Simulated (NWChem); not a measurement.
# GaH3SCl2; SMILES of its parts S.[Cl][GaH][Cl]

```xyz
7

Ga    -0.3237     0.0008     0.6168
H     -0.2766    -0.0001     2.1769
Cl    -0.8390    -1.8205    -0.4934
Cl    -0.8313     1.8243    -0.4934
S      2.1900    -0.0050    -0.1541
H      1.8296    -0.9906    -1.0286
H      1.8352     0.9826    -1.0284
```
Atoms are numbered in this order, from 1.

Program: NWChem. All runs use the structure optimised with PBE-D3(BJ)/def2-SVP. B3LYP is NWChem's, with the RPA form of VWN correlation.

Problem. Taking B3LYP/aug-cc-pVTZ as the yardstick, which of these has the fewest basis functions while keeping “dipole (D)” within 0.05 D of it: B3LYP/aug-cc-pVDZ; B3LYP/cc-pVTZ; B3LYP/cc-pVDZ?

Solution. B3LYP/aug-cc-pVDZ.
```
level              basis functions  dipole (D)  relative time (rough)
-----------------  ---------------  ----------  ---------------------
B3LYP/cc-pVDZ                   96        3.63                      1
B3LYP/aug-cc-pVDZ              144        3.55                      2
B3LYP/cc-pVTZ                  187        3.59                      1
B3LYP/aug-cc-pVTZ              278        3.55                      6
```

The yardstick is one finite set, not the basis-set limit.
